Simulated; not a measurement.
Compare A (`[CH3][InH][CH2]O`) with its isomer B (`CC[O][InH2]`).

Computed with an electronic-structure code on PBE0-D4/def2-TZVP structures; ΔE is electronic, products minus reactants. CCSD(T)/CBS adds triple-zeta CCSD(T) − MP2 to the extrapolated MP2 energy (def2 sets, frozen cores). DFT in def2-TZVPP. B3LYP here is the variant with VWN-RPA as its local correlation; programs differ in this. Elements past krypton have def2 core potentials. For In outer-core shells are correlated without core-valence functions, which leaves a few kJ/mol of doubt a bond. Each species was taken in one conformer, which may not be the lowest.

Q: Which is lower in electronic energy at CCSD(T)/CBS, and by how much? (Estimate.)

A: The calculation gave: B, by 64.3 kJ/mol.

Q: Give E(B) − E(A) in kJ/mol with B3LYP, PBE0-D4, B3LYP-D4, CCSD/def2-TZVPP, B2PLYP, CCSD(T)/def2-TZVPP, ωB97M-V. (An estimate is asked.)

A: Computed: B3LYP -63.3, PBE0-D4 -60.4, B3LYP-D4 -66.6, CCSD/def2-TZVPP -61.7, B2PLYP -64.7, CCSD(T)/def2-TZVPP -61.3, ωB97M-V -62.9. None reverses the order clearly.

Largest T1 diagnostic: 0.016.

The D4 term adds −3.4 kJ/mol with B3LYP and −1.7 kJ/mol with PBE0; it sums over pairs of atoms, weighted by their polarisabilities, and B3LYP, whose exchange is more repulsive, gets the larger term. In def2-TZVPP, CCSD(T) changes the Hartree–Fock value by +16.7 kJ/mol (the triples alone add +0.4 kJ/mol) and MP2 changes it by +20.9 kJ/mol.

Wall-clock times of runs on species here (11 atoms): PBE0-D4/def2-TZVPP single point (2 runs), 3 to 4.4 s each on 2 to 4 threads; B97M-V/def2-TZVPP single point, 12 s on 2 threads; PBE0-D4/def2-TZVP relaxation (2 runs), 29 to 61 s each on 2 to 4 threads; PBE0-D4/def2-TZVP vibrational analysis, 5.3 min on 2 threads. The processor was Arm Neoverse V1 (where recorded). Some hosts were shared, and the program was a development build.
